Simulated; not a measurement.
Basis sets compared for SiHMe2(SiMe3) (C5H16Si2). The state is a singlet with charge 0. Geometry r2SCAN-D4/def2-SVP. The program on 4 threads of Arm Neoverse V2 on a shared host; times are rough, and most runs start from earlier orbitals.

```xyz
23

Si    1.373   -0.419   -0.264
H     2.053   -1.437    0.611
C     1.340   -1.086   -2.036
H     2.360   -1.266   -2.413
H     0.851   -0.369   -2.716
H     0.787   -2.038   -2.097
C     2.383    1.181   -0.205
H     2.456    1.573    0.823
H     1.920    1.963   -0.830
H     3.409    1.019   -0.575
Si   -0.814   -0.050    0.525
C    -0.767    0.637    2.287
C    -1.673    1.206   -0.602
C    -1.798   -1.664    0.509
H    -1.788    0.820    2.663
H    -0.218    1.592    2.332
H    -0.274   -0.065    2.979
H    -1.136    2.169   -0.618
H    -1.737    0.840   -1.640
H    -2.702    1.404   -0.255
H    -1.862   -2.088   -0.507
H    -1.335   -2.424    1.160
H    -2.829   -1.499    0.867
```

Binding counts from free atoms (Si triplet, H doublet, C triplet) in the same basis, without a counterpoise term.

```json
{"level": "HF/STO-3G", "functions": "59", "energy (Eh)": "-767.6655", "HOMO (eV)": "-7.86", "LUMO (eV)": "10.91", "binding per atom (eV)": "3.88", "wall time": "0.25 s"}
{"level": "HF/6-31G", "functions": "103", "energy (Eh)": "-776.3800", "HOMO (eV)": "-9.54", "LUMO (eV)": "4.47", "binding per atom (eV)": "2.79", "wall time": "0.7 s"}
{"level": "HF/def2-TZVP (with forces)", "functions": "325", "energy (Eh)": "-776.6637", "HOMO (eV)": "-9.69", "LUMO (eV)": "3.17", "binding per atom (eV)": "2.96", "wall time": "9 s"}
{"level": "PBE-D4/def2-SVP", "functions": "186", "energy (Eh)": "-778.2903", "HOMO (eV)": "-5.85", "LUMO (eV)": "0.27", "binding per atom (eV)": "3.91", "wall time": "2.2 s"}
{"level": "PBE-D4/def2-TZVP", "functions": "325", "energy (Eh)": "-778.7179", "HOMO (eV)": "-5.90", "LUMO (eV)": "-0.16", "binding per atom (eV)": "3.90", "wall time": "4.1 s"}
{"level": "PBE0-D4/def2-SVP", "functions": "186", "energy (Eh)": "-778.4018", "HOMO (eV)": "-7.00", "LUMO (eV)": "1.06", "binding per atom (eV)": "3.89", "wall time": "3.4 s"}
{"level": "PBE0-D4/def2-TZVP", "functions": "325", "energy (Eh)": "-778.8194", "HOMO (eV)": "-7.01", "LUMO (eV)": "0.62", "binding per atom (eV)": "3.88", "wall time": "7.5 s"}
```

**Question.** Estimate the rows for HF/def2-TZVPD, PBE-D4/def2-TZVPD, PBE0-D4/def2-TZVPD.

**Answer.** 
```tsv
level	functions	energy (Eh)	HOMO (eV)	LUMO (eV)	binding per atom (eV)	wall time
HF/def2-TZVPD	415	-776.6644	-9.68	1.92	2.96	8 s
PBE-D4/def2-TZVPD	415	-778.7192	-5.92	-0.55	3.90	7.5 s
PBE0-D4/def2-TZVPD	415	-778.8203	-7.02	0.10	3.88	12 s
```
